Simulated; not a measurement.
Values are calculated unless marked as measured or tabulated.
Tl I, configuration [Xe] 4f14 5d9 6s2 6p1 6d1 (not the ground configuration). Code: a radial shooting solver on a logarithmic mesh with Libxc functionals. Model: scalar-relativistic Kohn-Sham, exchange-only r2SCAN, spin-polarised, spherical densities, finite nucleus; open shells are filled with parallel spins first (spin-orbit coupling, left out, can overturn this in heavy ions); meta-GGA in the generalised Kohn-Sham scheme; Fermi nuclear charge, rms radius 5.4759 fm.

X-ray form factor f0, the Fourier transform of the density (f0(0) = 81):

sin(theta)/lambda (1/angstrom),f0 (electrons)
0.05,79.083
0.1,76.180
0.15,72.529
0.2,68.573
0.25,64.640
0.3,60.880
0.4,54.085
0.5,48.308
0.6,43.445
0.8,35.699
1,29.627
1.25,23.744
1.5,19.603
2,15.057

Run time: the calculation behind this took 0.28 s on one thread (processor not recorded).
